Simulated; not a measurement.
Problem. The mean radii <r> (bohr) of the occupied orbitals of an atom or ion are listed with their occupations. All-electron calculation, scalar-relativistic Kohn-Sham, PBE, spin-polarised, spherical densities, finite nucleus; Fermi nuclear charge, rms radius of each element as measured or else 0.836 A^(1/3) + 0.57 fm. Program: a radial shooting solver on a logarithmic mesh with Libxc functionals.

orbital  occ.      <r>
1s up       1  0.01220
1s down     1  0.01220
2s up       1  0.05115
2s down     1  0.05115
2p up       3  0.04873
2p down     3  0.04873
3s up       1   0.1322
3s down     1   0.1322
3p up       3   0.1382
3p down     3   0.1382
3d up       5   0.1262
3d down     5   0.1262
4s up       1   0.2841
4s down     1   0.2841
4p up       3   0.3093
4p down     3   0.3093
4d up       5   0.3197
4d down     5   0.3197
4f up       7   0.3100
4f down     7   0.3099
5s up       1   0.5781
5s down     1   0.5771
5p up       3   0.6545
5p down     3   0.6532
5d up       5   0.7548
5d down     5   0.7535
6s up       1    1.245
6s down     1    1.253
6p up       3    1.533
6p down     3    1.546
5f up       7    1.050
5f down     2    1.063
7s up       1    2.862

Name the element and its charge. Open shells, if any, are filled with parallel spins first.

Solution. Z = 99, einsteinium, charge +3: Es3+ in [Rn] 5f9 7s1. The 1s radius gives Z: for a bare nucleus <r> = (2 gamma + 1)/(2Z) with gamma = sqrt(1 - (Z/c)^2), 0.01203 bohr for Z = 99, and screening makes it slightly larger (0.01220 here). The occupations add up to 96, and the charge is Z minus that.

Cost: the run behind this took 0.28 s of wall time on one thread (processor not recorded).
